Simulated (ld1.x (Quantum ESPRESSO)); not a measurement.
cerium (Ce): PAW pseudisation with PBE, scalar-relativistic reference atom.

The input file (ld1.x (Quantum ESPRESSO) 7.5):

```
&input
   title='Ce', zed=58., rel=1, dft='PBE', iswitch=3,
   config='[Xe] 4f1 5d1 6s1 6p0',
   nld=4, rlderiv=3.90, eminld=-5.0, emaxld=5.0, deld=0.02
 /
 &inputp
   pseudotype=3, lpaw=.true., tm=.true., lloc=-1, rcloc=1.70,
   nlcc=.true., new_core_ps=.true., rcore=0.50,
   which_augfun='BESSEL', rmatch_augfun=0.55,
   file_pseudopw='Ce.UPF', file_wfcaegen='ae.wfc', file_wfcncgen='nc.wfc', file_beta='beta', file_chi='chi', file_wfcusgen='us.wfc'
 /
8
5S  1  0   2.00   0.00  2.25  3.10  0.0
6S  2  0   1.00   0.00  2.25  3.10  0.0
5P  2  1   6.00   0.00  2.25  2.75  0.0
6P  3  1   0.00   0.00  2.25  2.75  0.0
5D  3  2   1.00   0.00  3.40  3.60  0.0
5D  3  2   0.00   0.70  3.40  3.60  0.0
4F  4  3   1.00   0.00  0.75  0.95  0.0
4F  4  3   0.00  -0.20  0.75  0.95  0.0
 &test
   configts(1)='4f1 5s2 5p6 5d1 6s1 6p0'
 /
```

Command:

```bash
ld1.x < Ce.in > Ce.out
```

The program printed (shortened: banner, matrices, multipoles, cross overlaps and the repeated all-electron block are left out):

```
Program LD1 v.7.5
     --------------------------- All-electron run ----------------------------

     Ce
     scalar relativistic calculation

     atomic number is 58.00
     dft =PBE   lsd =0 sic =0 latt =0  beta=0.20 tr2=1.0E-14
     Exchange-correlation= PBE
                           (   1   4   3   4   0   0   0)
     mesh =1255 r(mesh) = 100.94310 a.u. xmin = -7.00 dx = 0.01250
     1 Ry =  13.60569312 eV, c = 137.03599908

     n l     nl                  e(Ry)          e(Ha)          e(eV)
     1 0     1S 1( 2.00)     -2960.3202     -1480.1601    -40277.2077
     2 0     2S 1( 2.00)      -474.3547      -237.1773     -6453.9242
     2 1     2P 1( 6.00)      -424.8607      -212.4303     -5780.5240
     3 0     3S 1( 2.00)      -102.4869       -51.2434     -1394.4050
     3 1     3P 1( 6.00)       -86.7483       -43.3742     -1180.2712
     4 0     4S 1( 2.00)       -21.0851       -10.5426      -286.8780
     4 1     4P 1( 6.00)       -15.9481        -7.9740      -216.9848
     3 2     3D 1(10.00)       -64.3996       -32.1998      -876.2013
     5 0     5S 1( 2.00)        -3.4172        -1.7086       -46.4935
     5 1     5P 1( 6.00)        -2.1398        -1.0699       -29.1140
     4 2     4D 1(10.00)        -8.5557        -4.2779      -116.4067
     4 3     4F 1( 1.00)        -0.8294        -0.4147       -11.2847
     5 2     5D 1( 1.00)        -0.6294        -0.3147        -8.5629
     6 0     6S 1( 1.00)        -0.6240        -0.3120        -8.4899
     6 1     6P 1( 0.00)        -0.4011        -0.2006        -5.4577

     final scf error:  2.2E-15 reached in  26 iterations

     Etot =  -17720.474066 Ry,   -8860.237033 Ha, -241099.332134 eV

     Ekin =   18782.965249 Ry,    9391.482625 Ha,  255555.261118 eV
     Encl =  -42900.630338 Ry,  -21450.315169 Ha, -583692.811161 eV
     Eh   =    6815.306293 Ry,    3407.653146 Ha,   92726.965957 eV
     Exc  =    -418.115270 Ry,    -209.057635 Ha,   -5688.748049 eV

     normalization and overlap integrals

     s(1S/1S) =  1.000000  <r> =   0.0246  <r2> =    0.0008  r(max) =   0.0158
     s(2S/2S) =  1.000000  <r> =   0.1052  <r2> =    0.0131  r(max) =   0.0887
     s(2P/2P) =  1.000000  <r> =   0.0924  <r2> =    0.0104  r(max) =   0.0717
     s(3S/3S) =  1.000000  <r> =   0.2786  <r2> =    0.0887  r(max) =   0.2534
     s(3P/3P) =  1.000000  <r> =   0.2767  <r2> =    0.0887  r(max) =   0.2502
     s(4S/4S) =  1.000000  <r> =   0.6373  <r2> =    0.4581  r(max) =   0.5928
     s(4P/4P) =  1.000000  <r> =   0.6748  <r2> =    0.5175  r(max) =   0.6154
     s(3D/3D) =  1.000000  <r> =   0.2536  <r2> =    0.0758  r(max) =   0.2049
     s(5S/5S) =  1.000000  <r> =   1.5170  <r2> =    2.5839  r(max) =   1.3697
     s(5P/5P) =  1.000000  <r> =   1.7553  <r2> =    3.4875  r(max) =   1.5520
     s(4D/4D) =  1.000000  <r> =   0.7442  <r2> =    0.6421  r(max) =   0.6551
     s(4F/4F) =  1.000000  <r> =   1.0978  <r2> =    1.5911  r(max) =   0.7061
     s(5D/5D) =  1.000000  <r> =   2.7158  <r2> =    8.6773  r(max) =   2.1214
     s(6S/6S) =  1.000000  <r> =   3.9858  <r2> =   17.8086  r(max) =   3.5415
     s(6P/6P) =  1.000000  <r> =   4.9917  <r2> =   27.9533  r(max) =   4.3800

     ------------------------ End of All-electron run ------------------------

     --------------------- Generating PAW atomic setup --------------------

      Generating local potential from pseudized AE potential:
      Matching radius rcloc =   1.7000

      Local pseudo, rcloc= 1.715 Estimated cut-off energy=     8.29 Ry

      Computing core charge for nlcc:

       r > 0.50 : true rho core
      Core charge pseudized with two Bessel functions
      Integrated core pseudo-charge :  23.06
      Wfc-us  5S rcutus= 3.125  Estimated cut-off energy=     6.04 Ry
      Wfc-us  6S rcutus= 3.125  Estimated cut-off energy=    12.34 Ry
      Wfc-us  5P rcutus= 2.758  Estimated cut-off energy=    11.27 Ry
      Wfc-us  6P rcutus= 2.758  Estimated cut-off energy=    20.90 Ry
      Wfc-us  5D rcutus= 3.631  Estimated cut-off energy=     8.92 Ry
      Wfc-us  5D rcutus= 3.631  Estimated cut-off energy=     7.71 Ry
      Wfc-us  4F rcutus= 0.941  Estimated cut-off energy=   174.37 Ry
      Wfc-us  4F rcutus= 0.941  Estimated cut-off energy=   176.46 Ry

     Required augmentation: BESSEL   radius:    0.550000
     Suggested rho cutoff for augmentation: 498.56 Ry

     Estimated PAW energy = -481.161145 Ryd

     ------------------- End of pseudopotential generation -------------------

     Computing logarithmic derivative in   3.88968
     Computing logarithmic derivative in   3.88968
     Computing the partial wave expansion
     R is outside the sphere for l=    0 j= 0.00
     R is outside the sphere for l=    0 j= 0.00
     R is outside the sphere for l=    1 j= 0.00
     R is outside the sphere for l=    1 j= 0.00
     R is outside the sphere for l=    2 j= 0.00
     R is outside the sphere for l=    2 j= 0.00
     R is outside the sphere for l=    3 j= 0.00
     R is outside the sphere for l=    3 j= 0.00

     ---------------------- Testing the pseudopotential ----------------------

     Ce
     scalar relativistic calculation

     atomic number is 58.00   valence charge is 12.00
     dft = SLA  PW   PBX  PBC   lsd =0 sic =0 latt =0  beta=0.20 tr2=1.0E-14
     mesh =1255 r(mesh) = 100.94310 xmin = -7.00 dx = 0.01250

     n l     nl             e AE (Ry)        e PS (Ry)    De AE-PS (Ry)
     4 3     4F   1( 1.00)       -0.82941       -0.82947        0.00006
     1 0     5S   1( 2.00)       -3.41721       -3.41724        0.00003
     2 1     5P   1( 6.00)       -2.13984       -2.13986        0.00002
     3 2     5D   1( 1.00)       -0.62936       -0.62937        0.00001
     2 0     6S   1( 1.00)       -0.62399       -0.62399       -0.00000
     3 1     6P   1( 0.00)       -0.40113       -0.40114        0.00000

     eps = 5.4E-16  iter = 11

     Etot =  -17720.474066 Ry,   -8860.237033 Ha, -241099.332134 eV
     Etotps =  -481.161144 Ry,    -240.580572 Ha,   -6546.530868 eV

     Ekin =     137.891183 Ry,      68.945592 Ha,    1876.105127 eV
     Encl =    -258.965498 Ry,    -129.482749 Ha,   -3523.405090 eV
     Ehrt =      58.028258 Ry,      29.014129 Ha,     789.514670 eV
     Ecxc =    -418.115088 Ry,    -209.057544 Ha,   -5688.745575 eV
     (Ecc =     -68.358956 Ry,     -34.179478 Ha,    -930.070978 eV)

     ---------------------- End of pseudopotential test ----------------------
```

The ghost test of this file was not conclusive. Its overlap operator is not positive definite in a basis up to 400 Ry (lowest eigenvalue s -0.03, p -0.12), so the file is unfit for use: the generalised eigenproblem breaks down once the basis is large enough, and its test numbers describe a broken file.

Generation and configuration tests took about 1.5 s on one core of a shared server CPU.

Transferability test of the new file with ld1.x, input:

```
&input
   title='Ce', zed=58., rel=1, dft='PBE', iswitch=2,
   config='[Xe] 4f1 5d1 6s1 6p0'
 /
 &test
   file_pseudo='Ce.UPF', nconf=8,
   configts(1)='4f1 5s2 5p6 5d1 6s1 6p0',
   configts(2)='4f1 5s2 5p6 5d1 6s2 6p0',
   configts(3)='4f1 5s2 5p6 5d1 6s0 6p0',
   configts(4)='4f1 5s2 5p6 5d0 6s0 6p0',
   configts(5)='4f1 5s2 5p6 5d1 6s0 6p2',
   configts(6)='4f1 5s2 5p6 5d1 6s0 6p1',
   configts(7)='4f0 5s2 5p6 5d1 6s2 6p0',
   configts(8)='4f1 5s2 5p6 5d2 6s1 6p0'
 /
```

```bash
ld1.x < Ce.test.in > Ce.test.out
```

Pseudopotential blocks of its output, shortened (energy terms left out):

```
     ---------------------- Testing the pseudopotential ----------------------

     n l     nl             e AE (Ry)        e PS (Ry)    De AE-PS (Ry)
     4 3     4F   1( 1.00)       -0.82941       -0.82947        0.00006
     1 0     5S   1( 2.00)       -3.41721       -3.41724        0.00003
     2 1     5P   1( 6.00)       -2.13984       -2.13986        0.00002
     3 2     5D   1( 1.00)       -0.62936       -0.62937        0.00001
     2 0     6S   1( 1.00)       -0.62399       -0.62399       -0.00000
     3 1     6P   1( 0.00)       -0.40113       -0.40114        0.00000

     eps = 5.2E-16  iter = 11

     Etot =  -17720.474066 Ry,   -8860.237033 Ha, -241099.332135 eV
     Etotps =  -481.161144 Ry,    -240.580572 Ha,   -6546.530869 eV

     ---------------------- End of pseudopotential test ----------------------
```

The test run then stopped with an error in new_paw_hamiltonian: “negative rho”.
